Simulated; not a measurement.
Reactions of `C[O][Ga]([SH])[O]C`.

Computed with an electronic-structure code on PBE0-D4/def2-TZVP structures; ΔE is electronic, products minus reactants. CBS: MP2 limit from def2 TZ/QZ plus the TZ coupled-cluster correction, frozen cores. This one scheme is used for every species, atoms too. DFT in def2-TZVPP. Open shells (•) are unrestricted, without spin–orbit coupling. Spin–orbit coupling would lower the free atoms: a little for C, O, S; clearly for Ga. Bonds to Ga, Ge are less sure, by a few kJ/mol each and by 10 to 20 or more in all where they break to atoms, as the def2 sets lack core-valence functions. Scalar relativity is left out up to krypton. Each species was taken in one conformer, which may not be the lowest.

| reaction | PBE0-D4 (eV) | CCSD(T)/CBS(def2) (eV) |
| --- | --- | --- |
| `C[O][Ga]([SH])[O]C` → `C[O][Ga][SH]`• + `C[O]`• | 3.78 | 4.25 |
| `C[O][Ga]([SH])[O]C` + `O=C1CCCN1` → N-methylpyrrolidone + `C[O][Ga]([OH])[SH]` | -0.53 | -0.54 |
| `C[O][Ga]([SH])[O]C` + `[OH][Ge][OH]` → `C[O][Ge][OH]` + `C[O][Ga]([OH])[SH]` | -0.13 | -0.14 |
| `C[O][Ga]([SH])[O]C` + H₂S → `C[O][Ga]([SH])[SH]` + CH₃OH | -0.48 | -0.40 |
| `C[O][Ga]([SH])[O]C` + silanol → `C[O][Ga]([SH])[O][SiH3]` + CH₃OH | -0.20 | -0.20 |
| `C[O][Ga]([SH])[O]C` → 2 C• + Ga• + 7 H• + 2 O• + S• | 48.30 | 48.59 |
| `C[O][Ga]([SH])[O]C` + H–F → `C[O][Ga]([F])[SH]` + CH₃OH | -0.33 | -0.27 |

Largest T1 diagnostic: 0.019, for `C[O]`•.

Wall times of runs on species here (2 to 16 atoms): PBE0-D4/def2-TZVPP single point (15 runs), 0.15 to 7 s each on 2 to 4 threads, plus one NVIDIA H100 GPU for 3 of the runs; PBE0-D4/def2-TZVP vibrational analysis (10 runs), 1.2 s to 3.6 min each on 2 to 4 threads, plus one NVIDIA H100 GPU for 2 of the runs. They ran on AMD EPYC 7R13 or Arm Neoverse V1 (where recorded). Some hosts and some GPUs were shared, and the program was a development build.
